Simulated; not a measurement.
All-electron atom: the curium ion Cm79+ in [Ne] 3s2 3p5 (the NIST ground configuration).

All-electron calculation, scalar-relativistic Kohn-Sham, exchange-only LDA, spin-polarised, spherical densities, point nucleus; open shells are filled with parallel spins first (spin-orbit coupling, left out, can overturn this in heavy ions). Program: a radial shooting solver on a logarithmic mesh with Libxc functionals.

Energy parts (eV):
| part | energy |
|---|---|
| total | -629235.89 |
| kinetic | 793679.79 |
| electron-nucleus | -1469328.21 |
| Hartree | 52556.37 |
| exchange | -6143.83 |

Orbitals (lengths in bohr, moments of r in powers of bohr; r(90%) holds 90 % of the orbital's charge):
| orbital | occ. | eigenvalue (eV) | r(90%) | <r> |
|---|---|---|---|---|
| 1s up | 1 | -136154.8 | 0.0238 | 0.01278 |
| 1s down | 1 | -136149.1 | 0.0238 | 0.01278 |
| 2s up | 1 | -31550.63 | 0.0832 | 0.05325 |
| 2s down | 1 | -31546.02 | 0.0832 | 0.05325 |
| 2p up | 3 | -27085.94 | 0.0819 | 0.05012 |
| 2p down | 3 | -27080.19 | 0.0819 | 0.05012 |
| 3s up | 1 | -12463.23 | 0.191 | 0.1309 |
| 3s down | 1 | -12450.44 | 0.191 | 0.1310 |
| 3p up | 3 | -11188.06 | 0.198 | 0.1335 |
| 3p down | 2 | -11175.34 | 0.198 | 0.1335 |
| 3d up | 0 | -10358.19 | 0.182 | 0.1193 |
| 3d down | 0 | -10346.91 | 0.182 | 0.1193 |
| 4s up | 0 | -6538.989 | 0.349 | 0.2473 |
| 4s down | 0 | -6533.533 | 0.350 | 0.2474 |

The highest occupied level is 3p down at -11175.3 eV. Summed over all electrons, <r^2> = 0.1681 bohr^2, which gives a Langevin (diamagnetic) susceptibility term of -0.133 x 10^-6 cm^3/mol. Spin moment in Bohr magnetons: 1.

Timing: the run behind this took 0.18 s of wall time on one thread (processor not recorded).
